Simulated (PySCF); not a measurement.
A GIAO shielding run with PySCF (density fitting, non-relativistic, gas phase) on `InChI=1S/C6H10OSSi/c1-5(8)6-7-3-4-9(6)2/h3-4,6,9H,1-2H3/t6-,9-/m1/s1`:

```
$ OMP_NUM_THREADS=1 python probes_run.py task.json out

{"job": {"kind": "nmr", "xc": "PBE0", "basis": "pcSseg-1"}, "charge": 0, "multiplicity": 1}
C      2.620583    -0.282353    -0.082343
C      1.397398    -1.087110    -0.349871
S      1.345411    -2.695922    -0.072163
C      0.195733    -0.372846    -0.782865
O      0.481075     0.858890    -1.439333
C     -0.109964     1.923883    -0.883229
C     -0.869335     1.821301     0.213302
Si    -0.909252     0.047351     0.793803
C     -2.533717    -0.923141     0.725920
H      3.413242    -0.910383     0.314968
H      2.390548     0.514838     0.626469
H      2.957061     0.190642    -1.005910
H     -0.393831    -0.992607    -1.463121
H      0.104958     2.833755    -1.427320
H     -1.338144     2.684577     0.645220
H     -0.157119    -0.227604     2.024482
H     -3.173304    -0.652224     1.559515
H     -3.084054    -0.729914    -0.191309
H     -2.347094    -1.991882     0.786324
```

Hardware: 1 thread of an AMD EPYC, shared host. The job also computes population analyses, field gradients, ring-centre shieldings.

**Question.** How large is the calculation?

**Answer.** 84 electrons, 217 basis functions and 1169 auxiliary functions.

**Question.** How long does it take, and how much memory does it need?

**Answer.** 3 min of wall time, with 14 SCF cycles and 5 response iterations; peak memory 0.97 GiB. Times on a shared host scatter by some tens of per cent.
